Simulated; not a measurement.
The numbers below are computed, except where a source is named.
Ra V, configuration [Hg] 6p4. Level of theory: scalar-relativistic Kohn-Sham, PBEsol, spin-polarised, spherical densities, point nucleus; open shells are filled with parallel spins first (spin-orbit coupling, left out, can overturn this in heavy ions) (a radial shooting solver on a logarithmic mesh with Libxc functionals).

Normalised radial functions P(r) = r R(r), r in bohr:

r	6s up	6s down	6p down
0.001032	0.0567	0.0574	0.0019
0.001376	0.0681	0.0689	0.0030
0.00185	0.0810	0.0819	0.0048
0.002487	0.0944	0.0955	0.0076
0.003344	0.1069	0.1082	0.0122
0.004496	0.1161	0.1175	0.0193
0.005996	0.1183	0.1197	0.0298
0.008062	0.1085	0.1098	0.0457
0.01084	0.0806	0.0815	0.0677
0.01457	0.0299	0.0302	0.0960
0.01959	-0.0423	-0.0428	0.1271
0.02613	-0.1198	-0.1212	0.1510
0.03513	-0.1749	-0.1769	0.1513
0.04723	-0.1584	-0.1603	0.1042
0.06351	-0.0384	-0.0389	-0.0028
0.0847	0.1418	0.1435	-0.1367
0.1139	0.2534	0.2563	-0.2154
0.1531	0.1297	0.1312	-0.1257
0.2058	-0.1887	-0.1909	0.1230
0.2768	-0.3532	-0.3573	0.3035
0.3691	-0.0765	-0.0770	0.1611
0.4963	0.4093	0.4143	-0.2432
0.6672	0.4636	0.4678	-0.4622
0.8971	-0.1186	-0.1228	-0.1574
1.206	-0.7818	-0.7906	0.4539
1.609	-0.9377	-0.9369	0.8368
2.163	-0.6124	-0.6052	0.7581
2.908	-0.2239	-0.2223	0.4040
3.909	-0.0424	-0.0430	0.1230
5.256	-0.0035	-0.0037	0.0186

6s up: eigenvalue -70.864 eV, 5 radial nodes at r = 0.0166, 0.0678, 0.174, 0.386, 0.856 bohr, <r> = 1.62 bohr, 90 % of the charge inside 2.29 bohr. 6s down: eigenvalue -69.336 eV, 5 radial nodes at r = 0.0166, 0.0678, 0.174, 0.386, 0.855 bohr, <r> = 1.62 bohr, 90 % of the charge inside 2.29 bohr. 6p down: eigenvalue -49.021 eV, 4 radial nodes at r = 0.0631, 0.180, 0.419, 0.972 bohr, <r> = 1.94 bohr, 90 % of the charge inside 2.75 bohr.

Timing: the run behind this took 0.44 s (wall time) on one thread (processor not recorded).
